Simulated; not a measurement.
Species: the fermium ion Fm3+. Configuration: [Rn] 5f11. All-electron calculation, scalar-relativistic Kohn-Sham, r2SCAN, spin-polarised, spherical densities, finite nucleus; open shells are filled with parallel spins first (spin-orbit coupling, left out, can overturn this in heavy ions); meta-GGA in the generalised Kohn-Sham scheme; Fermi nuclear charge, rms radius 5.89 fm (estimated from 0.836 A^(1/3) + 0.57 fm). Program: a radial shooting solver on a logarithmic mesh with Libxc functionals.

Normalised radial functions P(r) = r R(r), r in bohr:

r	6s up	6s down	5f up
0.0007774	0.0787	0.0777	0.0000
0.001037	0.0928	0.0917	0.0000
0.001394	0.1084	0.1071	0.0000
0.001859	0.1238	0.1223	0.0000
0.0025	0.1383	0.1366	0.0000
0.003334	0.1484	0.1466	0.0000
0.004483	0.1507	0.1489	0.0000
0.005979	0.1398	0.1382	0.0000
0.008039	0.1086	0.1073	0.0001
0.01072	0.0536	0.0529	0.0003
0.0143	-0.0262	-0.0259	0.0008
0.01923	-0.1226	-0.1211	0.0024
0.02564	-0.2009	-0.1986	0.0062
0.03448	-0.2156	-0.2131	0.0161
0.04598	-0.1189	-0.1175	0.0384
0.06182	0.0885	0.0875	0.0869
0.08245	0.2803	0.2770	0.1745
0.1109	0.2605	0.2574	0.3135
0.1479	-0.0536	-0.0531	0.4689
0.1988	-0.3992	-0.3945	0.5594
0.2651	-0.2885	-0.2850	0.4518
0.3565	0.2950	0.2918	0.0653
0.4754	0.6124	0.6046	-0.4767
0.6392	0.1090	0.1055	-0.9318
0.8526	-0.7318	-0.7254	-1.0553
1.146	-1.0920	-1.0860	-0.8780
1.529	-0.8163	-0.8212	-0.5835
2.055	-0.3601	-0.3702	-0.3070
2.741	-0.0947	-0.1000	-0.1277
3.686	-0.0121	-0.0132	-0.0366
4.916	-0.0007	-0.0008	-0.0068

6s up: eigenvalue -91.486 eV, 5 radial nodes at r = 0.0131, 0.0551, 0.142, 0.311, 0.663 bohr, <r> = 1.24 bohr, 90 % of the charge inside 1.76 bohr. 6s down: eigenvalue -89.526 eV, 5 radial nodes at r = 0.0131, 0.0551, 0.142, 0.311, 0.663 bohr, <r> = 1.25 bohr, 90 % of the charge inside 1.78 bohr. 5f up: eigenvalue -35.995 eV, 1 radial node at r = 0.370 bohr, <r> = 1.05 bohr, 90 % of the charge inside 1.66 bohr.

The run behind this took 0.32 s of wall time on one thread (processor not recorded).
